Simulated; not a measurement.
A set of 12 reactions (group exchange), with CCSD(T)/CBS values in kJ/mol:

```csv
reaction,ΔE
`OP[SiH3]` + `[InH3]` → `O[PH][InH2]` + SiH₄,-33.5
`C=C[SiH2][AlH2]` + `CC` → `CC[SiH2][AlH2]` + `C=C`,10.3
`CS[S][GeH3]` + `B[SiH2]C` → `B[SiH2][CH2][GeH3]` + `CSS`,54.9
`CC(C)(C)N([SiH3])[SiH3]` + CH₃OH → `CC(C)(C)CO` + `[SiH3]N[SiH3]`,-48.6
`OC[SiH2]S` + `NC(F)S` → `N[SiH2]CO` + `FC(S)S`,23.2
`OB[SiH2][AlH2]` + `BC` → `BC[SiH2]BO` + `[AlH3]`,0.2
`C[CH](F)[SnH2][F]` + `C=CCCCl` → `C=C[CH2][SnH2][F]` + `CC(F)CCl`,-39.2
`[OH][SnH2][O][SiH3]` + BH₃ → `[BH2][SnH2][OH]` + `O[SiH3]`,59.8
`[F][GaH][SeH]` + `C[BH][AlH2]` → `[AlH2][BH]C[SeH]` + `[F][GaH2]`,130.7
`OB([SiH3])N[SiH3]` + `C=CCC(F)Cl` → `OB([SiH3])C(F)Cl` + `C=CCN[SiH3]`,174.3
`BBr` + `F[SiH](F)[SiH3]` → `B[Si](F)(F)[SiH3]` + HBr,118.8
`C#[C][SnH2][CH3]` + `COC(=N)Cl` → `C#[C][SnH]([CH3])[Cl]` + `COC=N`,-173.9
```

Program: an electronic-structure code. Geometries: PBE0-D4/def2-TZVP. ΔE: electronic, gas phase. CCSD(T)/CBS adds triple-zeta CCSD(T) − MP2 to the extrapolated MP2 energy (def2 sets, frozen cores). This one scheme is used for every species. Functionals use def2-TZVPP. B3LYP here is the variant with VWN-RPA as its local correlation; programs differ in this. def2 core potentials past Kr. For Br, Ga, Ge, In, Se, Sn outer-core shells are correlated without core-valence functions, which leaves a few kJ/mol of doubt a bond. Scalar relativity is left out up to krypton. Each species was taken in one conformer, which may not be the lowest. Close contacts that the SMILES don't draw, and that count in the energies: Se···Al 2.75 Å in `[AlH2][BH]C[SeH]`.

Question: Give the mean, mean absolute and largest difference (level minus CCSD(T)/CBS, kJ/mol) for: PBE-D4, r2SCAN-D4, PBE0-D4, ωB97X-V, ωB97M-V, B2PLYP, PBE, r2SCAN, PBE0, B3LYP, HF/def2-TZVPP, CCSD(T)/def2-TZVPP, MP2/def2-QZVPP, CCSD/CBS(def2). (An estimate is asked.)

Answer: The calculation gave: 
| level | mean | mean absolute | largest |
| --- | --- | --- | --- |
| PBE-D4 | 1.2 | 8.4 | 19.3 |
| r2SCAN-D4 | 2.2 | 4.0 | 11.0 |
| PBE0-D4 | 1.5 | 6.2 | -14.0 |
| ωB97X-V | 1.1 | 3.3 | 8.6 |
| ωB97M-V | 0.3 | 3.1 | 8.3 |
| B2PLYP | 1.5 | 3.6 | -8.9 |
| PBE | 0.8 | 8.5 | -19.8 |
| r2SCAN | 2.1 | 4.5 | 11.1 |
| PBE0 | 1.1 | 7.0 | -17.2 |
| B3LYP | 1.3 | 6.5 | -14.7 |
| HF/def2-TZVPP | 2.9 | 9.5 | 26.5 |
| CCSD(T)/def2-TZVPP | 0.5 | 2.0 | 9.5 |
| MP2/def2-QZVPP | 0.7 | 3.2 | 9.3 |
| CCSD/CBS(def2) | -0.2 | 1.6 | 4.6 |

The largest T1 diagnostic in the set is 0.015, for `OB[SiH2][AlH2]` (customary mark 0.02).

CCSD(T)/CBS is a level of theory with its own doubt, and the functionals carry their triple-zeta basis error, so these figures describe this set and don't rank the functionals.

Wall-clock times of runs on species here (2 to 22 atoms): PBE-D4/def2-TZVPP single point (48 runs), 0.4 to 13 s each on 2 to 4 threads, plus one NVIDIA H100 GPU for 2 of the runs; wB97X-V/def2-TZVPP single point (48 runs), 1.1 to 14 s each on 2 to 4 threads, plus one NVIDIA H100 GPU for 2 of the runs; MP2/def2-QZVPP single point (35 runs), 4.3 to 55 s each on 2 to 4 threads, plus one NVIDIA H100 GPU for 2 of the runs; PBE0-D4/def2-TZVP vibrational analysis (38 runs), 3.5 s to 4.2 min each on 2 to 4 threads. They ran on various AMD EPYC, Arm Neoverse and Intel Xeon processors (where recorded). Some hosts and some GPUs were shared with other jobs. The program was a development build.
